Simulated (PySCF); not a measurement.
In(H)3(AsH3) (AsH6In), SMILES [AsH3].[InH3] (of its parts, which are bonded in the computed structure), neutral, multiplicity 1.

Coordinates come from a PBE-D3(BJ)/def2-TZVP optimisation. The def2 effective core potentials stand for the cores of In; spin–orbit coupling is left out.

Computed with C-PCM-ωB97X/def2-SVP (PySCF 2.14.0).

The values are the electrostatic part of the solvation free energy, E(continuum) − E(gas) at the gas-phase geometry, in a cavity of scaled van der Waals radii (PySCF's table); cavitation and dispersion terms are not included. A continuum can't describe solvent molecules that bind to the metal. In vacuum the orbital gap is 11.21 eV. The dipole moment in vacuum is 3.40 D.

```csv
solvent,ε,ΔG(elec) (kcal/mol),dipole (D),gap (eV)
water,78.36,-5.4,4.38,11.67
benzene,2.27,-2.8,3.89,11.46
ethylethanoate,5.99,[?],[?],[?]
```

Question: Fill in the missing entries. (Estimate from the structure and the level; the computed values follow.)

Answer: 
- ethylethanoate, ΔG(elec) (kcal/mol): -4.4
- ethylethanoate, dipole (D): 4.19
- ethylethanoate, gap (eV): 11.59
